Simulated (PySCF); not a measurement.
**[Pr(CO3)]+ at several levels of theory**

Computed with PySCF 2.14.0 (density fitting, no spin-orbit coupling) at the geometry relaxed with PBE0:

```xyz
5
[Pr(CO3)]+ (singlet in the valence; each metal's 4f electrons, 2 of them, lie in its core potential, out of spins and levels)
Pr    0.0000    0.0000   -0.5185
O     1.0984    0.0000    1.2622
O    -1.0984    0.0000    1.2622
C     0.0000    0.0000    2.0922
O     0.0000    0.0000    3.2663
```

```json
{"level": "PBE0", "basis": "Pr lcecp-1-SVP with ECP48, O def2-SVP, C def2-SVP", "state": "singlet", "HOMO (eV)": "-12.35", "gap (eV)": "4.59", "charge on Pr1 (e)": "1.53", "population of f-type functions on Pr1 (polarisation alone where 4f lies in the core)": "0.09", "dipole about the centre of mass (D)": "11.26", "largest force component (eV/Å)": "0.01"}
{"level": "PBE", "basis": "the same", "state": "singlet", "HOMO (eV)": "-10.81", "gap (eV)": "2.35", "charge on Pr1 (e)": "1.39", "population of f-type functions on Pr1 (polarisation alone where 4f lies in the core)": "0.09", "dipole about the centre of mass (D)": "10.21", "largest force component (eV/Å)": "1.44"}
{"level": "PBE0", "basis": "Pr lcecp-1-TZVP with ECP48, O def2-TZVP, C def2-TZVP", "state": "singlet", "HOMO (eV)": "-12.31", "gap (eV)": "4.63", "charge on Pr1 (e)": "1.72", "population of f-type functions on Pr1 (polarisation alone where 4f lies in the core)": "0.10", "dipole about the centre of mass (D)": "11.46", "largest force component (eV/Å)": "0.55"}
```

In the lcecp rows the 4f levels are missing from HOMO and gap, and the state counts the valence alone.

Charges are Mulliken's, which hang on the basis. The relaxation used the grid (50, 194), these runs (75, 302) or, all-electron (x2c bases, spin-free X2C Hamiltonian), (99, 590).

Question: What does TPSSh with Pr lcecp-1-SVP with ECP48, O def2-SVP, C def2-SVP give here?

Answer: state singlet, HOMO (eV) -11.44, gap (eV) 3.47, charge on Pr1 (e) 1.50, population of f-type functions on Pr1 (polarisation alone where 4f lies in the core) 0.09, dipole about the centre of mass (D) 10.93, largest force component (eV/Å) 0.72. Time: 5.1 s on 2 threads of Arm Neoverse V1, on a shared host, from an already converged density.

In the first row's basis the gap widens with exact exchange: 2.4 eV for PBE (none); 3.5 to 4.6 eV for TPSSh, PBE0 (a fixed share).

An lcecp potential fixes the number of 4f electrons, so in runs with it no electron can move into or out of that shell.
